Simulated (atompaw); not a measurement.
An all-electron radial function and its pseudo partner (neptunium (Np))

Columns: radius, all-electron u(r) and pseudo u(r) of the 5f shell (level -4.27 eV) of neptunium in the configuration [Xe] 4f14 5d10 5f4 6s2 6p6 6d1 7s2 7p0; PBE, scalar-relativistic, PAW (atompaw) scheme, atompaw 4.2.0.5.

```json
{"r (bohr)": "0.102", "all-electron": "-0.1710", "pseudo": "0.0000"}
{"r (bohr)": "0.204", "all-electron": "-0.4333", "pseudo": "0.0003"}
{"r (bohr)": "0.306", "all-electron": "-0.3533", "pseudo": "0.0016"}
{"r (bohr)": "0.408", "all-electron": "-0.0639", "pseudo": "0.0050"}
{"r (bohr)": "0.510", "all-electron": "0.2569", "pseudo": "0.0118"}
{"r (bohr)": "0.612", "all-electron": "0.5236", "pseudo": "0.0234"}
{"r (bohr)": "0.713", "all-electron": "0.7105", "pseudo": "0.0407"}
{"r (bohr)": "0.815", "all-electron": "0.8261", "pseudo": "0.0648"}
{"r (bohr)": "0.917", "all-electron": "0.8835", "pseudo": "0.0961"}
{"r (bohr)": "1.019", "all-electron": "0.8992", "pseudo": "0.1341"}
{"r (bohr)": "1.121", "all-electron": "0.8869", "pseudo": "0.1777"}
{"r (bohr)": "1.223", "all-electron": "0.8567", "pseudo": "0.2252"}
{"r (bohr)": "1.325", "all-electron": "0.8158", "pseudo": "0.2742"}
{"r (bohr)": "1.427", "all-electron": "0.7690", "pseudo": "0.3219"}
{"r (bohr)": "1.529", "all-electron": "0.7196", "pseudo": "0.3654"}
{"r (bohr)": "1.631", "all-electron": "0.6699", "pseudo": "0.4019"}
{"r (bohr)": "1.733", "all-electron": "0.6211", "pseudo": "0.4290"}
{"r (bohr)": "1.835", "all-electron": "0.5743", "pseudo": "0.4452"}
{"r (bohr)": "1.937", "all-electron": "0.5300", "pseudo": "0.4499"}
{"r (bohr)": "2.038", "all-electron": "0.4887", "pseudo": "0.4437"}
{"r (bohr)": "2.140", "all-electron": "0.4500", "pseudo": "0.4280"}
{"r (bohr)": "2.242", "all-electron": "0.4142", "pseudo": "0.4054"}
{"r (bohr)": "2.344", "all-electron": "0.3812", "pseudo": "0.3786"}
{"r (bohr)": "2.446", "all-electron": "0.3509", "pseudo": "0.3504"}
{"r (bohr)": "2.548", "all-electron": "0.3231", "pseudo": "0.3231"}
{"r (bohr)": "2.650", "all-electron": "0.2977", "pseudo": "0.2977"}
```

(1) How many radial nodes do the two functions have?

(2) Is the pseudo-wave norm-conserving?

Answers

(1) The all-electron 5f function has n − l − 1 = 1; the pseudo-wave has 0, since the states of the same l below it are removed with the core.

(2) No, it belongs to a PAW set: the norm inside the radius is not constrained, and the difference is carried by the augmentation charge.

Cost: the atompaw run behind this took 24 s (wall time) on one thread (processor not recorded).
